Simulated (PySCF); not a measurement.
Rh(C5H4SH)(CO)2, C7H5O2RhS (singlet state).
Cartesian coordinates in Å at the PBE0-D3(BJ)/def2-SVP level; atoms count from 1:
```xyz
16
C7H5O2RhS angstrom
Rh     0.1638    0.2190   -0.8787
C     -0.7767   -0.6010    1.0601
S     -2.1732   -1.6575    1.2230
C     -0.8901    0.8445    1.0151
C      0.4103    1.3963    1.0631
C      1.3274    0.3009    1.0054
C      0.5937   -0.9320    1.0882
H     -1.6421   -2.7127    0.5701
H     -1.8297    1.3951    1.0151
H      0.6650    2.4538    1.0777
H      2.4136    0.3850    1.0202
H      1.0149   -1.9333    1.1459
C      1.4812    0.2188   -2.1737
O      2.3041    0.2171   -2.9713
C     -1.1408    0.1916   -2.1946
O     -1.9556    0.1805   -2.9991
```

Method: PySCF, PBE0-D3(BJ)/def2-SVP geometry optimisation, gas phase, def2 core potentials past Kr.

Take the most abundant isotopes and a rigid rotor. The values belong to one conformer.

**Question.** Give the principal moments of inertia and the rotational constants in cm⁻¹.

**Answer.** Ia = 426.72, Ib = 761.56, Ic = 984.97 u·Å²; 505379 MHz·u·Å²/I gives 1184, 663.6 and 513.1 MHz, that is A = 0.03951, B = 0.02214, C = 0.01711 cm⁻¹.

**Question.** What kind of rotor is it?

**Answer.** An asymmetric top; Ray's κ = -0.552.

**Question.** Is it planar, by Δ = Ic − Ia − Ib?

**Answer.** Not planar: Δ = Ic − Ia − Ib = -203.31 u·Å². For a rigid frame Δ = −2 Σ m c², so Σ m c² = 101.66 u·Å² lies off the ab plane: 16.87 from hydrogen and 84.79 from heavier atoms. The atom farthest from that plane is 2.23 Å away.

**Question.** Give the other two planar moments, Paa and Pbb, and the rms extents of the mass along the axes.

**Answer.** Paa = Σ m a² = (Ib + Ic − Ia)/2 = 659.90 and Pbb = Σ m b² = (Ia + Ic − Ib)/2 = 325.06 u·Å². With the mass M = 255.91 u, the rms extents √(P/M) along a, b and c are 1.61, 1.13, 0.63 Å.

**Question.** Which types of transition are allowed, and where do some lines up to J = 2 fall?

**Answer.** The dipole components are |μa| = 1.24 D, |μb| = 1.74 D, |μc| = 0.32 D. Intensities carry the squares of the components, which stand as 0.51 : 1.00 : 0.03 (a : b : c). Some lines, for components of 0.1 D or more:

```tsv
type	branch	J(Ka,Kc)	MHz	lower level (cm⁻¹)
c	Q	2(1,2) ← 2(0,2)	398	0.117
a	Q	2(1,1) ← 2(1,2)	452	0.130
b	Q	2(2,0) ← 2(1,1)	1590	0.145
b	R	1(1,1) ← 0(0,0)	1697	0.000
b	R	2(0,2) ← 1(1,1)	1805	0.057
c	R	1(1,0) ← 0(0,0)	1848	0.000
a	R	2(1,2) ← 1(1,1)	2203	0.057
a	R	2(0,2) ← 1(0,1)	2325	0.039
b	R	2(1,2) ← 1(0,1)	2724	0.039
c	R	2(1,1) ← 1(0,1)	3175	0.039
c	R	2(2,0) ← 1(1,0)	4094	0.062
c	R	2(2,1) ← 1(1,1)	4217	0.057
b	R	2(2,0) ← 1(1,1)	4245	0.057
```

**Question.** Estimate the classical rotational partition function at 25 K, 100 K and 298.15 K.

**Answer.** Point group C1, symmetry number σ = 1; q = (√π/σ)·√((kT/h)³/(ABC)), k/h = 20836.6 MHz/K: 33200 at 25 K, 265000 at 100 K, 1370000 at 298.15 K.

Not checked by PBE0-D3(BJ)/def2-SVP frequencies. Constants of a rigid frame at the computed geometry: no zero-point averaging, no centrifugal distortion.

Time and hardware: the PBE0-D3(BJ)/def2-SVP geometry optimisation behind this (16 atoms in its input) took 5.9 min on one thread of Arm Neoverse V1, with a peak memory of 0.96 GiB. The host was shared with other jobs.
